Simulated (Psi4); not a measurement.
H6BP, charge -1, doublet, geometry from GFN2-xTB (a state made from the parent by changing its charge; the spin is typed, not shown lowest) (a gas-phase anion, which may not be bound at this level); HF/6-31G (Psi4).

Input for Psi4:
```
memory 2 GB

molecule {
-1 2
B     0.35909216    1.09257942    0.70970848
H     1.49703076    1.00453310    1.10338850
H     0.22457171    2.01491813   -0.05794338
H    -0.42616556    1.12852138    1.62641707
P    -0.08671258   -0.51571334   -0.30530131
H     0.26564299   -0.11885667   -1.73906866
H    -1.41769812   -0.31239072   -0.67780275
H    -0.63815387   -1.44392229    0.77598649
}

set {
  basis 6-31g
  reference uhf
}

energy('scf')
print_variables()
```

What the program printed (banner, timings and long lists left out):

```
   => Loading Basis Set <=

    Name: 6-31G
    Role: ORBITAL
    Keyword: BASIS

         ---------------------------------------------------------
                                   SCF
               by Justin Turney, Rob Parrish, Andy Simmonett
                          and Daniel G. A. Smith
                              UHF Reference
         ---------------------------------------------------------

  ==> Geometry <==

    Molecular point group: c1
    Full point group: C1

    Geometry (in Angstrom), charge = -1, multiplicity = 2:

       Center              X                  Y                   Z               Mass
    ------------   -----------------  -----------------  -----------------  -----------------
         B            0.343083489417     1.127025672279     0.722281618035    11.009305360000
         H            1.481022089417     1.038979352279     1.115961638035     1.007825032230
         H            0.208563039417     2.049364382279    -0.045370241965     1.007825032230
         H           -0.442174230583     1.162967632279     1.638990208035     1.007825032230
         P           -0.102721250583    -0.481267087721    -0.292728171965    30.973761998420
         H            0.249634319417    -0.084410417721    -1.726495521966     1.007825032230
         H           -1.433706790583    -0.277944467721    -0.665229611966     1.007825032230
         H           -0.654162540583    -1.409476037721     0.788559628034     1.007825032230

  Running in c1 symmetry.

  Rotational constants: A =      1.63810  B =      0.36265  C =      0.34236 [cm^-1]
  Rotational constants: A =  49108.92716  B =  10871.90180  C =  10263.70075 [MHz]
  Nuclear repulsion =   58.148133261389937

  Charge       = -1
  Multiplicity = 2
  Electrons    = 27
  Nalpha       = 14
  Nbeta        = 13

  ==> Algorithm <==

  SCF Algorithm Type is DF.
  DIIS enabled.
  MOM disabled.
  Fractional occupation disabled.
  Guess Type is SAD.
  Energy threshold   = 1.00e-06
  Density threshold  = 1.00e-06
  Integral threshold = 1.00e-12

  ==> Primary Basis <==

  Basis Set: 6-31G
    Blend: 6-31G
    Number of shells: 24
    Number of basis functions: 34
    Number of Cartesian functions: 34
    Spherical Harmonics?: false
    Max angular momentum: 1

   => Loading Basis Set <=

    Name: (6-31G AUX)
    Role: JKFIT
    Keyword: DF_BASIS_SCF

  ==> Integral Setup <==

  SCF_SUBTYPE=INCORE selected. In-core MEM_DF algorithm will be used.
  Using in-core AOs.

[...]
   @DF-UHF iter   8:  -368.71948515960889   -2.21346e-07   2.12580e-06 DIIS
   @DF-UHF iter   9:  -368.71948517665925   -1.70504e-08   7.28869e-07 DIIS
  Energy and wave function converged.

  ==> Post-Iterations <==

   @Spin Contamination Metric:   2.973176385E-02
   @S^2 Expected:                7.500000000E-01
   @S^2 Observed:                7.797317639E-01
   @S   Expected:                5.000000000E-01
   @S   Observed:                5.000000000E-01

    Orbital Energies [Eh]
    ---------------------

    Alpha Occupied:

[...]
    Alpha Virtual:

[...]
    Beta Occupied:

[...]
      13A     -0.164082

    Beta Virtual:

[...]
    Final Occupation by Irrep:
              A
    DOCC [    13 ]
    SOCC [     1 ]
    NA   [    14 ]
    NB   [    13 ]

  @DF-UHF Final Energy:  -368.71948517665925

   => Energetics <=

    Nuclear Repulsion Energy =             58.1481332613899369
    One-Electron Energy =                -629.0378053217974639
    Two-Electron Energy =                 202.1701868837482152
    Total Energy =                       -368.7194851766593047

  UHF NO Occupations:
  HONO-2 :   12  A 1.9983801
  HONO-1 :   13  A 1.9870878
  HONO-0 :   14  A 1.0000000
  LUNO+0 :   15  A 0.0129122
  LUNO+1 :   16  A 0.0016199
  LUNO+2 :   17  A 0.0003842
  LUNO+3 :   18  A 0.0000166

Computation Completed

Properties will be evaluated at   0.000000,   0.000000,   0.000000 [a0]

Properties computed using the SCF density matrix

 Multipole Moments:

 ------------------------------------------------------------------------------------
     Multipole            Electronic (a.u.)      Nuclear  (a.u.)        Total (a.u.)
 ------------------------------------------------------------------------------------

 L = 1.  Multiply by 2.5417464519 to convert [e a0] to [Debye]
 Dipole X            :          0.4372673           -0.7865521           -0.3492848
 Dipole Y            :         -2.5062062            1.6924434           -0.8137628
 Dipole Z            :         -1.1760458            0.6177545           -0.5582913
 Magnitude           :                                                    1.0468519

 ------------------------------------------------------------------------------------

  Variable Map:
  ----------------------------------------------------------------------------
[...]
  Array Variable Map:
  ----------------------------------------------------------------------------
[...]
[...]
```
